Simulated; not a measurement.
Computed with an electronic-structure code on PBE0-D4/def2-TZVP structures; ΔE is electronic, products minus reactants. CBS: MP2 limit from def2 TZ/QZ plus the TZ coupled-cluster correction, frozen cores. Functionals use def2-TZVPP. def2 core potentials past Kr. For I outer-core shells are correlated without core-valence functions, which leaves a few kJ/mol of doubt a bond. Each species was taken in one conformer, which may not be the lowest. Close contacts that the SMILES don't draw, and that count in the energies: Al···I 2.94 Å in `C=C(I)[CH2][AlH2]`.

Consider the ligand exchange at the Al–C bond: `C=C(I)[CH2][AlH2]` + `C[SiH2]N` → `C[SiH2][NH][AlH2]` + `C=C(C)I`.

| level | ΔE (kJ/mol) |
| --- | --- |
| PBE-D4 | -83.0 |
| r2SCAN-D4 | -92.0 |
| PBE0-D4 | -87.8 |
| ωB97M-V | -96.4 |
| B2PLYP | -105.3 |
| MP2/def2-TZVPP | -98.8 |
| CCSD/def2-TZVPP | -106.8 |
| CCSD/CBS(def2) | -102.2 |

**Question.** What does CCSD(T)/CBS give? (Estimate.)

**Answer.** Computed: -97.5 kJ/mol. The listed levels differ from it by 14.5, 5.5, 9.7, 1.1, -7.8, -1.3, -9.3, -4.7 kJ/mol.

Largest T1 diagnostic among the species: 0.011.

From PBE to PBE0 (25 % exact exchange), in def2-TZVPP and without D4, ΔE moves by −4.4 kJ/mol. The D4 term adds +4.6 kJ/mol with B3LYP and +2.4 kJ/mol with PBE0; it sums over pairs of atoms, weighted by their polarisabilities, and B3LYP, whose exchange is more repulsive, gets the larger term. In def2-TZVPP, CCSD(T) changes the Hartree–Fock value by +23.7 kJ/mol (the triples alone add +4.7 kJ/mol) and MP2 changes it by +27.1 kJ/mol.

B3LYP here is the variant with VWN-RPA as its local correlation; programs differ in this.

CCSD(T)/CBS has its own doubt, a few kJ/mol and more with outer-core shells, so smaller differences from it don't rank the levels.

Wall times of runs on species here (9 to 12 atoms): PBE-D4/def2-TZVPP single point (4 runs), 2.1 to 3.1 s each; PBE0-D4/def2-TZVPP single point (4 runs), 2.2 to 4.1 s each; wB97M-V/def2-TZVPP single point (4 runs), 9 to 15 s each; B97M-V/def2-TZVPP single point (2 runs), 10 to 14 s each; CCSD(T)/def2-TZVPP single point (4 runs), 50 s to 5.1 min each; PBE0-D4/def2-TZVP vibrational analysis (2 runs), 96 s to 4 min each. They ran on 2 to 4 threads of Arm Neoverse V1 (where recorded). Some hosts were shared with other jobs. The program was a development build.
